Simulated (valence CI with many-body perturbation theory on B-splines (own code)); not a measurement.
# Og103+: electric-dipole lines

Method: valence CI with perturbative core correlation (CI+MBPT): five valence electrons over a frozen Dirac-Fock core [Ne], a basis of 11 s, 11 p, 10 d, 8 f, 5 g, 2 h functions for each j, with the one-electron correlation potential Σ1, the two-electron term Σ2, the three-electron term Σ3, Breit, model QED; selected CI, second order for the rest, scaled by the run's own slope (own B-spline code, finite nucleus).

The last digits are not significant, and no measured levels were compared; by estimate large intervals hold to a few tenths of a per cent, small ones and those within an open d or f shell to about a per cent. Among the levels kept, up to 4400 cm⁻¹ of a level comes from second order outside the variational space, and about a tenth of that is noise between levels of different J, which matters for small intervals. The start configuration was taken from a lighter ion of the sequence.

Lines 201 to 250 of 600 in falling wavelength, among levels below 9687.6 eV, chosen from the strongest by gf and those to the six lowest levels. Wavelengths and rates use the calculated energies. Electric multipoles are in the length gauge, E1 and E2 with the static RPA response of the core. Weak lines are less certain than strong ones. Lines between different terms over intervals too small for the method are left out, as are lines whose strength nearly cancels. The highest levels of a list are the least certain.

Levels are named by their leading jj configuration (3d3/2^4 stands for four electrons in 3d with j = 3/2), which in mixed levels can hold well under half, so a name can repeat and another be missing. Letters in brackets count levels of one name in rising energy.

| λ vac (nm) | Upper | Lower | A (s⁻¹) | S (a.u.) |
| --- | --- | --- | --- | --- |
| 0.3411 | (3s^2 3p1/2 3p3/2^2) J=5/2 | (3s^2 3p1/2^2 3d3/2) J=3/2 | 1.69e+11 | 1.99e-05 |
| 0.3369 | (3s 3p1/2^2 3p3/2 3d3/2) J=7/2 | (3s^2 3p1/2^2 3d5/2) J=5/2 | 3.63e+11 | 5.48e-05 |
| 0.3341 | (3s 3p1/2^2 3p3/2 3d3/2) J=3/2 [b] | (3s^2 3p1/2^2 3d5/2) J=5/2 | 4.49e+10 | 3.30e-06 |
| 0.3333 | (3s 3p1/2^2 3p3/2 3d3/2) J=5/2 [b] | (3s^2 3p1/2^2 3d5/2) J=5/2 | 5.06e+10 | 5.55e-06 |
| 0.3203 | (3s^2 3p1/2 3d3/2^2) J=3/2 | (3s^2 3p1/2^2 3d5/2) J=5/2 | 3.08e+10 | 2.00e-06 |
| 0.2880 | (3s 3p1/2 3p3/2^2 3d5/2) J=7/2 [a] | (3s^2 3p1/2 3p3/2 3d5/2) J=5/2 [b] | 2.18e+13 | 2.05e-03 |
| 0.2865 | (3s 3p1/2 3p3/2 3d3/2^2) J=5/2 [b] | (3s^2 3p1/2 3d3/2^2) J=3/2 | 6.02e+12 | 4.20e-04 |
| 0.2864 | (3s 3p1/2 3p3/2^2 3d5/2) J=7/2 [a] | (3s^2 3p1/2 3p3/2 3d5/2) J=5/2 [a] | 8.21e+12 | 7.61e-04 |
| 0.2861 | (3s 3p1/2 3p3/2^2 3d5/2) J=9/2 [b] | (3s^2 3p1/2 3p3/2 3d5/2) J=7/2 [b] | 2.70e+13 | 3.12e-03 |
| 0.2858 | (3s 3p1/2 3p3/2^2 3d3/2) J=3/2 [a] | (3s^2 3p1/2 3p3/2 3d3/2) J=1/2 [a] | 1.56e+13 | 7.21e-04 |
| 0.2858 | (3s 3p1/2 3p3/2^2 3d3/2) J=3/2 [a] | (3s^2 3p1/2 3p3/2 3d3/2) J=3/2 [a] | 1.26e+13 | 5.82e-04 |
| 0.2858 | (3s 3p1/2 3p3/2^2 3d3/2) J=5/2 [b] | (3s^2 3p1/2 3p3/2 3d3/2) J=3/2 [b] | 2.54e+13 | 1.76e-03 |
| 0.2852 | (3s 3p1/2 3p3/2^3) J=3/2 [a] | (3s^2 3p1/2 3p3/2^2) J=1/2 | 4.54e+12 | 2.08e-04 |
| 0.2848 | (3s 3p1/2 3p3/2^2 3d3/2) J=1/2 [a] | (3s^2 3p1/2 3p3/2 3d3/2) J=1/2 [a] | 6.76e+13 | 1.54e-03 |
| 0.2848 | (3s 3p1/2 3p3/2^2 3d5/2) J=9/2 [a] | (3s^2 3p1/2 3p3/2 3d5/2) J=7/2 [a] | 6.49e+13 | 7.40e-03 |
| 0.2848 | (3s 3p1/2 3p3/2 3d3/2^2) J=7/2 [a] | (3s^2 3p1/2 3d3/2^2) J=5/2 | 4.95e+12 | 4.51e-04 |
| 0.2848 | (3s 3p1/2 3p3/2 3d3/2^2) J=3/2 [e] | (3s^2 3p1/2 3d3/2^2) J=3/2 | 1.01e+13 | 4.61e-04 |
| 0.2846 | (3s 3p1/2 3p3/2^2 3d5/2) J=1/2 [b] | (3s^2 3p1/2 3p3/2 3d5/2) J=3/2 [b] | 4.27e+13 | 9.73e-04 |
| 0.2844 | (3s 3p1/2 3p3/2^2 3d3/2) J=5/2 [a] | (3s^2 3p1/2 3p3/2 3d3/2) J=3/2 [a] | 3.80e+13 | 2.59e-03 |
| 0.2844 | (3s 3p1/2 3p3/2^2 3d3/2) J=5/2 [c] | (3s^2 3p1/2 3p3/2 3d3/2) J=3/2 [b] | 1.90e+13 | 1.30e-03 |
| 0.2843 | (3s 3p1/2 3p3/2^2 3d5/2) J=7/2 [a] | (3s^2 3p1/2 3p3/2 3d5/2) J=7/2 [a] | 4.85e+13 | 4.40e-03 |
| 0.2843 | (3p1/2^2 3p3/2^2 3d3/2) J=7/2 | (3s^2 3p1/2 3d3/2^2) J=5/2 | 2.04e+13 | 1.85e-03 |
| 0.2842 | (3s 3p1/2 3p3/2^2 3d3/2) J=7/2 [b] | (3s^2 3p1/2 3p3/2 3d3/2) J=5/2 [b] | 1.12e+13 | 1.02e-03 |
| 0.2841 | (3s 3p1/2 3p3/2 3d3/2^2) J=3/2 [a] | (3s 3p1/2^2 3p3/2 3d3/2) J=3/2 [b] | 2.10e+13 | 9.53e-04 |
| 0.2841 | (3s 3p1/2 3p3/2 3d3/2^2) J=5/2 [d] | (3s^2 3p1/2 3d3/2^2) J=3/2 | 9.80e+12 | 6.66e-04 |
| 0.2841 | (3s 3p1/2 3p3/2^2 3d3/2) J=5/2 [d] | (3s^2 3p1/2 3p3/2 3d3/2) J=3/2 [b] | 1.30e+13 | 8.81e-04 |
| 0.2840 | (3s 3p1/2 3p3/2^2 3d3/2) J=3/2 [e] | (3s^2 3p1/2 3p3/2 3d3/2) J=1/2 [b] | 4.87e+13 | 2.20e-03 |
| 0.2838 | (3s 3p1/2 3p3/2^2 3d3/2) J=5/2 [a] | (3s^2 3p1/2 3p3/2 3d3/2) J=5/2 [a] | 1.75e+13 | 1.18e-03 |
| 0.2835 | (3s 3p1/2 3p3/2^2 3d3/2) J=3/2 [a] | (3s 3p1/2^2 3p3/2^2) J=3/2 | 3.60e+13 | 1.62e-03 |
| 0.2834 | (3s 3p1/2^2 3p3/2 3d3/2) J=5/2 [a] | (3s^2 3p1/2^2 3d3/2) J=3/2 | 1.04e+12 | 6.99e-05 |
| 0.2834 | (3s 3p1/2 3p3/2^2 3d5/2) J=11/2 | (3s^2 3p1/2 3p3/2 3d5/2) J=9/2 | 5.49e+13 | 7.39e-03 |
| 0.2833 | (3s 3p1/2 3p3/2^2 3d5/2) J=7/2 [b] | (3s^2 3p1/2 3p3/2 3d5/2) J=7/2 [b] | 6.76e+12 | 6.07e-04 |
| 0.2833 | (3s 3p1/2^2 3p3/2 3d3/2) J=3/2 [a] | (3s^2 3p1/2^2 3d3/2) J=3/2 | 9.28e+12 | 4.17e-04 |
| 0.2832 | (3s 3p1/2 3p3/2^2 3d5/2) J=1/2 [a] | (3s^2 3p1/2 3p3/2 3d5/2) J=3/2 [a] | 7.64e+13 | 1.71e-03 |
| 0.2832 | (3s 3p1/2 3p3/2^3) J=3/2 [a] | (3s^2 3p1/2 3p3/2^2) J=5/2 | 2.19e+12 | 9.83e-05 |
| 0.2831 | (3s 3p1/2^2 3p3/2 3d5/2) J=5/2 [a] | (3s^2 3p1/2^2 3d5/2) J=5/2 | 3.02e+13 | 2.03e-03 |
| 0.2831 | (3s 3p1/2 3p3/2^2 3d5/2) J=9/2 [b] | (3s^2 3p1/2 3p3/2 3d5/2) J=9/2 | 4.07e+13 | 4.55e-03 |
| 0.2829 | (3s 3p1/2^2 3p3/2^2) J=5/2 | (3s^2 3p1/2^2 3p3/2) J=3/2 | 4.30e+13 | 2.88e-03 |
| 0.2828 | (3s 3p1/2^2 3p3/2 3d3/2) J=1/2 [a] | (3s^2 3p1/2^2 3d3/2) J=3/2 | 1.25e+12 | 2.80e-05 |
| 0.2828 | (3s 3p1/2 3p3/2^2 3d5/2) J=5/2 [b] | (3s^2 3p1/2 3p3/2 3d5/2) J=5/2 [b] | 1.51e+13 | 1.01e-03 |
| 0.2827 | (3s 3p1/2 3p3/2^2 3d5/2) J=7/2 [b] | (3s^2 3p1/2 3p3/2 3d5/2) J=5/2 [b] | 1.78e+13 | 1.58e-03 |
| 0.2826 | (3s 3p1/2 3p3/2^2 3d3/2) J=7/2 [c] | (3s^2 3p1/2 3p3/2 3d3/2) J=5/2 [b] | 9.58e+13 | 8.54e-03 |
| 0.2825 | (3s 3p1/2 3p3/2^2 3d3/2) J=7/2 [a] | (3s^2 3p1/2 3p3/2 3d3/2) J=5/2 [a] | 9.10e+13 | 8.11e-03 |
| 0.2825 | (3s 3p1/2 3p3/2 3d3/2^2) J=5/2 [a] | (3s 3p1/2^2 3p3/2 3d3/2) J=3/2 [b] | 2.38e+13 | 1.59e-03 |
| 0.2823 | (3s 3p1/2 3p3/2^2 3d3/2) J=9/2 | (3s^2 3p1/2 3p3/2 3d3/2) J=7/2 | 8.97e+13 | 9.96e-03 |
| 0.2823 | (3s 3p1/2^2 3p3/2 3d5/2) J=7/2 [a] | (3s^2 3p1/2^2 3d5/2) J=5/2 | 2.70e+12 | 2.40e-04 |
| 0.2822 | (3s 3p1/2 3p3/2^2 3d5/2) J=9/2 [c] | (3s^2 3p1/2 3p3/2 3d5/2) J=7/2 [b] | 6.76e+13 | 7.50e-03 |
| 0.2822 | (3s 3p1/2 3p3/2^2 3d5/2) J=7/2 [c] | (3s^2 3p1/2 3p3/2 3d5/2) J=7/2 [b] | 5.94e+12 | 5.27e-04 |
| 0.2821 | (3s 3p1/2 3p3/2^3) J=3/2 [a] | (3s^2 3p1/2 3p3/2^2) J=3/2 | 1.32e+14 | 5.85e-03 |
| 0.2821 | (3s 3p1/2 3p3/2^2 3d3/2) J=5/2 [a] | (3s 3p1/2^2 3p3/2^2) J=3/2 | 1.65e+13 | 1.10e-03 |

Timing: the calculation behind this took 3 min of wall time on one thread of Arm Neoverse V1. The host was shared, so the time is rough.
